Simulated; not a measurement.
Consider the homolysis of the Cl–Si bond: `CO[Si](C)(O)Cl` → Cl• + `CO[Si](C)O`•.

Program: an electronic-structure code. Geometries: PBE0-D4/def2-TZVP. ΔE: electronic, gas phase. CBS: MP2 limit from def2 TZ/QZ plus the TZ coupled-cluster correction, frozen cores. This one scheme is used for every species, atoms too. DFT in def2-TZVPP. B3LYP here is the variant with VWN-RPA as its local correlation; programs differ in this. No spin–orbit coupling; open shells (•) take unrestricted orbitals. Spin–orbit coupling would lower the free atoms: a little for Cl. One conformer a species, not always the lowest.

`CO[Si](C)(O)Cl`:

```xyz
13

C     1.917   -0.661   -0.254
O     0.762   -0.183   -0.905
Si   -0.741   -0.113   -0.283
C    -0.957    1.149    1.041
O    -1.770    0.235   -1.493
Cl   -1.161   -1.984    0.498
H     1.767   -1.676    0.125
H     2.201   -0.011    0.581
H     2.734   -0.671   -0.977
H    -1.980    1.133    1.421
H    -0.281    0.954    1.876
H    -0.747    2.145    0.646
H    -1.744   -0.317   -2.277
```

`CO[Si](C)O`•:

```xyz
12

C    -1.635    1.059   -0.381
O    -0.750    0.091   -0.891
Si    0.843   -0.030   -0.476
C     1.071   -0.577    1.296
O     1.481   -1.227   -1.407
H    -2.568    1.002   -0.945
H    -1.861    0.877    0.676
H    -1.231    2.073   -0.480
H     0.641    0.148    1.990
H     0.577   -1.543    1.440
H     2.132   -0.687    1.527
H     1.299   -1.187   -2.348
```

```csv
level,ΔE (eV),difference from CCSD(T)/CBS
r2SCAN-D4,5.19,-0.14
PBE0-D4,5.20,-0.13
r2SCAN,5.16,-0.17
B3LYP,4.94,-0.39
HF/def2-TZVPP,4.12,-1.21
MP2/def2-TZVPP,5.40,0.07
MP2/def2-QZVPP,5.49,0.16
HF/CBS(def2),4.10,-1.23
MP2/CBS(def2),5.56,0.23
CCSD/CBS(def2),5.24,-0.09
CCSD(T)/CBS,5.33,0
```

Largest T1 diagnostic among the species: 0.013.

The D4 term adds +0.14 eV with B3LYP and +0.08 eV with PBE0; it sums over pairs of atoms, weighted by their polarisabilities, and B3LYP, whose exchange is more repulsive, gets the larger term. From PBE to PBE0 (25 % exact exchange), in def2-TZVPP and without D4, ΔE moves by +0.05 eV. In def2-TZVPP, CCSD(T) changes the Hartree–Fock value by +1.05 eV (the triples alone add +0.09 eV) and MP2 changes it by +1.28 eV; breaking electron pairs costs correlation energy, which Hartree–Fock lacks.

CCSD(T)/CBS has its own doubt, a few kJ/mol and more with outer-core shells, so smaller differences from it don't rank the levels.

Wall-clock times of runs on species here (12 to 13 atoms): MP2/def2-QZVPP single point (2 runs), 2.9 to 5.5 s each on one NVIDIA H100 GPU, with 2 threads; PBE0-D4/def2-TZVPP single point (2 runs), 3.6 to 8.5 s each on 2 threads, plus one NVIDIA H100 GPU for one of the runs; r2SCAN-D4/def2-TZVPP single point (2 runs), 4.4 to 11 s each on 2 threads, plus one NVIDIA H100 GPU for one of the runs; CCSD(T)/def2-TZVPP single point (2 runs), 8.5 to 11 s each on one NVIDIA H100 GPU, with 2 threads; PBE0-D4/def2-TZVP relaxation (2 runs), 25 to 44 s each on one NVIDIA H100 GPU, with 2 threads. The processor was AMD EPYC 7R13. The hosts and some GPUs were shared, so the times are rough. The program was a development build.
